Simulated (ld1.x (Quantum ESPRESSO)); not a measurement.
# Pseudopotential generation for Am (Z = 95): PAW, PBE, scalar-relativistic.

* Element: americium (Am)
* Generator: ld1.x (Quantum ESPRESSO) 7.5
* Type: PAW
* Functional: PBE
* Relativity: scalar-relativistic
* Frozen core: [Xe] 4f14 5d10
* Valence charge: 17
* Reference configuration: 5f7 6s2 6p6 6d0 7s2 7p0
* Partial waves: 6s (bound): rcut 1.75, rcutus 2.10 bohr; 7s (bound): rcut 1.75, rcutus 2.10 bohr; 6p (bound): rcut 2.35, rcutus 3.15 bohr; 7p (bound, empty): rcut 2.35, rcutus 3.15 bohr; 6d (bound, empty): rcut 3.30, rcutus 3.80 bohr; 6d channel at 0.3 Ry: rcut 3.30, rcutus 3.80 bohr; 5f (bound): rcut 0.95, rcutus 1.05 bohr; 5f channel at 3.6 Ry: rcut 0.95, rcutus 1.05 bohr
* Local potential: all-electron potential smoothed inside 2.70 bohr (lloc = -1)
* Core correction: Bessel-smoothed model core inside 0.65 bohr
* Augmentation charge: PSQ, inside the norm-conserving radii

All-electron outer shells of the reference configuration (PBE, scalar-relativistic, ld1.x):

| shell | level (eV) | outermost node (bohr) | outermost maximum (bohr) |
| --- | --- | --- | --- |
| 5p | -232.76 | 0.39 | 0.67 |
| 5d | -111.16 | 0.41 | 0.75 |
| 6s | -50.82 | 0.73 | 1.26 |
| 6p | -22.86 | 0.83 | 1.52 |
| 7s | -3.88 | 1.66 | 3.43 |
| 5f | -2.53 | 0.41 | 0.96 |
| 6d | -1.18 | 1.01 | 2.45 |
| 7p | -0.94 | 2.15 | 5.12 |

(1) Is the overlap operator S = 1 + Σ q|β⟩⟨β| positive definite (Bessel basis up to 400 Ry)?

## Answers

(1) No: its lowest eigenvalue is -1.350, in the p channel, so the generalised eigenproblem breaks down once the basis is large enough.

Its largest configuration-test error is -423 meV (5f6 6s2 6p6 6d0 7s0 7p0). Test run stopped at test 5 of 7 (negative rho).

The ghost test of this file was not conclusive. Its overlap operator is not positive definite in a basis up to 400 Ry (lowest eigenvalue s -0.05, p -1.35), so the file is unfit for use: the generalised eigenproblem breaks down once the basis is large enough, and its test numbers describe a broken file.

Time and hardware: the calculation behind this took 2.9 s of wall time on one thread (processor not recorded).
